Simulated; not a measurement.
Results of a calculation; reference values are marked as such.
All-electron atom: Cm51+ in [Ar] 3d10 4s2 4p5 4d9 5p1 (not the ground configuration). Level of theory: Dirac Kohn-Sham, BLYP, spin-unpolarised, spherical densities, point nucleus; open shells fill j = l - 1/2 first (a radial shooting solver on a logarithmic mesh with Libxc functionals).

Unscreened Slater integrals over Kohn-Sham orbitals (hartree). Large and small components are both included. Empty in this configuration: 4f5/2.

F0(5p1/2,5p1/2): 1.8254
F0(5p1/2,4d5/2): 2.1543
G3(5p1/2,4d5/2): 0.25205
F0(5p1/2,4d3/2): 2.1684
G1(5p1/2,4d3/2): 0.23770
F0(5p1/2,4p3/2): 2.1466
G2(5p1/2,4p3/2): 0.23956
F0(5p1/2,4f5/2): 2.1989
G2(5p1/2,4f5/2): 0.22509
F0(4d5/2,4d5/2): 2.9937
F2(4d5/2,4d5/2): 1.5175
F4(4d5/2,4d5/2): 1.0337
F0(4d5/2,4d3/2): 3.0328
F2(4d5/2,4d3/2): 1.5321
G2(4d5/2,4d3/2): 1.5170
G4(4d5/2,4d3/2): 1.0340
F0(4d5/2,4p3/2): 2.9644
F2(4d5/2,4p3/2): 1.5049
G1(4d5/2,4p3/2): 1.8450
G3(4d5/2,4p3/2): 1.1882
F0(4d5/2,4f5/2): 3.1164
F2(4d5/2,4f5/2): 1.5335
F4(4d5/2,4f5/2): 0.98929
G1(4d5/2,4f5/2): 1.4708
G3(4d5/2,4f5/2): 1.0402
G5(4d5/2,4f5/2): 0.77217
F0(4d3/2,4d3/2): 3.0743
F2(4d3/2,4d3/2): 1.5510
F0(4d3/2,4p3/2): 3.0016
F2(4d3/2,4p3/2): 1.5147
G1(4d3/2,4p3/2): 1.8208
G3(4d3/2,4p3/2): 1.1778
F0(4d3/2,4f5/2): 3.1630
F2(4d3/2,4f5/2): 1.5675
G1(4d3/2,4f5/2): 1.5607
G3(4d3/2,4f5/2): 1.0933
F0(4p3/2,4p3/2): 2.9460
F2(4p3/2,4p3/2): 1.5200
F0(4p3/2,4f5/2): 3.0845
F2(4p3/2,4f5/2): 1.5231
G2(4p3/2,4f5/2): 1.1180
G4(4p3/2,4f5/2): 0.83940
F0(4f5/2,4f5/2): 3.3363
F2(4f5/2,4f5/2): 1.7998
F4(4f5/2,4f5/2): 1.1836

Run time: the run behind this took 0.13 s of wall time on one thread (processor not recorded).
